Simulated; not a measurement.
Reactions of CH4MgO (`C[O][MgH]`).

Gas-phase electronic energies from the program, PBE0-D4/def2-TZVP geometries. CCSD(T)/CBS adds triple-zeta CCSD(T) − MP2 to the extrapolated MP2 energy (def2 sets, frozen cores). This one scheme is used for every species, atoms too. Functionals use def2-TZVPP. No spin–orbit coupling; open shells (•) take unrestricted orbitals. Spin–orbit coupling would lower the free atoms: a little for Cl, F. Bonds to Br, Mg are less sure, by a few kJ/mol each and by 10 to 20 or more in all where they break to atoms, as the def2 sets lack core-valence functions. Scalar relativity is left out up to krypton. One conformer a species, not always the lowest.

```
                                                                    reaction  PBE-D4 (kJ/mol)  r2SCAN-D4 (kJ/mol)  CCSD(T)/CBS(def2) (kJ/mol)
                                        `C[O][MgH]` + F• → `C[O][Mg]`• + H–F             -307                -288                        -282
                `C[O][MgH]` + `C=C([SiH3])S` → `C=C([SiH3])SC` + `[OH][MgH]`              -53                 -53                         -57
                `C[O][MgH]` + `N[Si](N)(F)F` → `CN[Si](N)(F)F` + `[OH][MgH]`              -16                 -14                         -19
                                       `C[O][MgH]` + Cl• → `C[O][Mg]`• + HCl             -162                -156                        -137
            `C[O][MgH]` + `[SiH3]N[SiH3]` → `[MgH][N]([SiH3])[SiH3]` + CH₃OH               20                  23                          20
`C[O][MgH]` + `O[SiH](O)N[SiH](O)Cl` → `C[O][Mg][OH]` + `O[SiH](O)N[SiH2]Cl`                8                   7                           0
                                     `C[O][MgH]` + HBr → `[MgH][Br]` + CH₃OH              -90                 -94                         -89
```

Largest T1 diagnostic: 0.012, for `C=C([SiH3])S`.

Wall times of runs on species here (2 to 13 atoms): PBE-D4/def2-TZVPP single point (17 runs), 0.2 to 11 s each on 2 to 4 threads, plus one NVIDIA H100 GPU for 2 of the runs; PBE0-D4/def2-TZVP vibrational analysis (13 runs), 1.2 s to 6.4 min each on 2 to 4 threads. They ran on various AMD EPYC and Arm Neoverse processors (where recorded). Some hosts and some GPUs were shared, so the times are rough. The program was a development build.
